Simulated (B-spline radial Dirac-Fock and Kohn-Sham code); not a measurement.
**Subshell cross sections of Cf³⁺, photon energy 60 eV**

System: the Cf³⁺ ion, configuration 1s2 2s2 2p6 3s2 3p6 3d10 4s2 4p6 4d10 4f14 5s2 5p6 5d10 5f9 6s2 6p6.

Input file task.json (cfg lists n, l and occupation; rrms is the nuclear radius in fm):

```json
{"items": [{
  "Z": 98,
  "q": 3,
  "cfg": [[1, 0, 2], [2, 0, 2], [2, 1, 6], [3, 0, 2], [3, 1, 6], [3, 2, 10], [4, 0, 2], [4, 1, 6], [4, 2, 10], [4, 3, 14], [5, 0, 2], [5, 1, 6], [5, 2, 10], [5, 3, 9], [6, 0, 2], [6, 1, 6]],
  "A": 251,
  "rrms": 5.8435,
  "do": ["binding", "quiet", "photo", "scan"],
  "hv": [36.8, 36.9, 40.81, 60, 237.0, 1000, 2984.4, 3070.0, 3360.0, 15000, 17479.3, 30000, 43400.0, 46800.0, 80000, 97200.0]
}]}
```

Command: `python xray_run.py task.json out`

Level of theory: Dirac-Hartree-Slater photoionisation with all multipoles and Dirac-Fock thresholds; an atomic code on a B-spline grid. The asymmetry parameter β is from the dipole term alone. Kinetic energies are from the vacuum level. Open shells are spread statistically over j, without multiplet splitting.

The last column is dσ/dΩ = σ/(4π) · [1 + β P₂(cos θ)] at θ = 90° from the polarisation vector of linearly polarised light.

| subshell | electrons | binding (eV) | kinetic (eV) | σ (kb) | β | dσ/dΩ (kb/sr) |
| --- | --- | --- | --- | --- | --- | --- |
| O6 (5f5/2) | 3.86 | 38.43 | 21.57 | 6940 | 0.48 | 420 |
| O7 (5f7/2) | 5.14 | 36.66 | 23.34 | 10100 | 0.42 | 633 |
| P3 (6p3/2) | 4 | 53.18 | 6.82 | 1570 | 1.82 | 11.5 |

Branching ratios of the spin-orbit partners (statistical value in brackets): 5f 1.45 (1.33).

At such low photon energies correlation between channels can change these cross sections by tens of per cent.

Values without a named source are computed, but for edge energies of neutral atoms, which are taken from tables.
